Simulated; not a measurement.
Relaxation path of C2H8AlN (intended: SMILES [CH3][Al]([CH3])[NH2]) (force-field geometry of the drawing). Level of theory: PBE0/def2-TZVP, restricted as run.

SMILES: [CH3][Al]([CH3])[NH2]
```xyz
12

C     -1.6471    -0.8304     0.0857
Al     0.0384     0.2276     0.0870
C      1.7953    -0.7044     0.0182
N     -0.0296     2.1356     0.1490
H     -1.6631    -1.4994     0.9705
H     -1.6992    -1.4394    -0.8400
H     -2.5158    -0.1416     0.1259
H      1.8949    -1.3690     0.9008
H      2.6121     0.0462     0.0250
H      1.8554    -1.3093    -0.9097
H      0.3977     2.4811    -0.7391
H     -1.0389     2.4030     0.1267
```
Charge 0, spin multiplicity 1.

Energy above the end point at the optimiser's evaluations (trial steps that it rejected included):

```tsv
evaluation	kcal/mol
1	11.37
2	6.34
3	4.35
4	0.28
5	0.03
6	0.01
7	0.00
8	0.00
```

Distances along the way (Å):

```
evaluation  Al2–N4  N4–H11  N4–H12
----------  ------  ------  ------
1             1.91    1.04    1.04
2             1.86    1.05    1.03
3             1.78    1.07    1.03
5             1.77    1.01    1.01
6             1.78    1.01    1.01
8             1.78    1.01    1.01
```

Outcome: the intended bonds are there; minimum (C2v).
